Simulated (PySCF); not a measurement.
Si(H)(F)(Br)(OH) (BrFH₂OSi), SMILES O[SiH](F)Br. Atoms are numbered in the order given.

```xyz
6

Si    -0.3881     0.3932     0.8561
O     -1.7974    -0.4038     1.1054
F     -0.6643     1.9137     0.3828
Br     0.7936    -0.5506    -0.7640
H      0.3593     0.4061     2.1221
H     -2.3446    -0.6340     0.3446
```

Geometry optimised at r2SCAN-D4/def2-SVP. The values are those of a single conformer.

Level of theory: ωB97X/def2-TZVPD (PySCF).

Mulliken values depend strongly on the basis, most of all with diffuse functions as here. ESP charges are fitted to the potential on shells at 1.4 to 2.0 van der Waals radii. Atomic charges (e):

| atom | Mulliken | meta-Löwdin | ESP fit | IAO |
|---|---|---|---|---|
| Si1 | 0.65 | 1.28 | 0.37 | 1.37 |
| O2 | -0.40 | -0.74 | -0.53 | -0.79 |
| F3 | -0.26 | -0.51 | ? | -0.54 |
| Br4 | -0.22 | -0.27 | -0.12 | -0.27 |
| H5 | -0.07 | -0.11 | ? | -0.15 |
| H6 | 0.31 | 0.36 | ? | 0.38 |

Fill in the missing entries. (Estimate from the structure and the level; the computed values follow.)


- F3, ESP fit: -0.19
- H5, ESP fit: 0.05
- H6, ESP fit: 0.42
